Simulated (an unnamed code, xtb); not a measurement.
Stretching the Zn1–H2 bond in GeH4Zn (SMILES [ZnH][GeH3]) (multiplicity 1 held, fragments rigid). Energies count from the point at 1.556 Å.
Geometry at that point (charge 0, multiplicity 1):
```xyz
6

Zn    -0.79250    -0.19044    -0.99305
H     -1.75245    -0.42112    -2.19593
Ge     0.69803     0.16774     0.87467
H      1.76168    -0.94503     1.00572
H      1.47616     1.49789     0.76509
H     -0.04731     0.21384     2.22713
```

```csv
level,energy at R = 4.980 Å (kcal/mol),cost
GFN2-xTB,86.73,-
R-HF/def2-SVP,138.60,-
U-HF/def2-SVP,58.59,-
R-MP2/def2-SVP,110.40,-
U-MP2/def2-SVP,73.25,-
R-SCS-MP2/def2-SVP,103.48,-
U-SCS-MP2/def2-SVP,74.88,-
R-CCSD/def2-SVP,82.40,-
U-CCSD/def2-SVP,74.79,-
R-CCSD(T)/def2-SVP,62.87,-
U-CCSD(T)/def2-SVP,75.05,-
"CASSCF(2,2)/def2-SVP",68.70,-
"SC-NEVPT2 on CASSCF(2,2)/def2-SVP",72.81,×1
"FIC-NEVPT4(SD) on CASSCF(2,2)/def2-SVP",74.95,×1
"FIC-MRCISD on CASSCF(2,2)/def2-SVP",75.07,-
"FIC-MRCISD+Q on CASSCF(2,2)/def2-SVP",75.70,×1
```

The rows run from 58.59 (U-HF/def2-SVP) to 138.60 kcal/mol (R-HF/def2-SVP). In def2-SVP the value moves R-HF 138.60, R-MP2 110.40, R-CCSD 82.40, R-CCSD(T) 62.87, a shift of -75.73 from R-HF to R-CCSD(T). At this length restricted coupled cluster has broken down: R-CCSD ends too high and R-CCSD(T) falls too low (U-CCSD(T) gives 75.05, FIC-MRCISD+Q 75.70), which is a failure of the method on a closed-shell reference and not the bond's true energy.

Restricted levels (R-, RO-) in cc, def2 and unpolarised 6-31G sets keep to the state of the molecule at rest. U- levels take the lowest unrestricted solution at each point, which mixes spins at long bonds. Active spaces are followed from a long bond inwards. Levels need not reach the same state.

Correlated levels freeze the cores. Filled d and f shells under p-block atoms count as core.

Doubts at one or more of the structures used: a restricted determinant that unrestricted orbitals would lower (R-HF/def2-SVP, R-MP2/def2-SVP, R-SCS-MP2/def2-SVP, R-CCSD/def2-SVP, R-CCSD(T)/def2-SVP); a spin-contaminated determinant (U-HF/def2-SVP, U-MP2/def2-SVP, U-SCS-MP2/def2-SVP, U-CCSD/def2-SVP, U-CCSD(T)/def2-SVP); other coupled-cluster roots lie near (R-CCSD/def2-SVP, R-CCSD(T)/def2-SVP); T1 above 0.05 (R-CCSD/def2-SVP, R-CCSD(T)/def2-SVP).

Run with the unnamed code; xtb for the GFN methods. Each number belongs to the level named beside it. The GFN methods have no spin term and hold the electronic entropy of 300 K.

Costs are rough ratios of core time to FIC-NEVPT4(SD) on CASSCF(2,2)/def2-SVP (about 6 s over the structures, on one shared machine); a dash marks a level with no comparable run of its own.
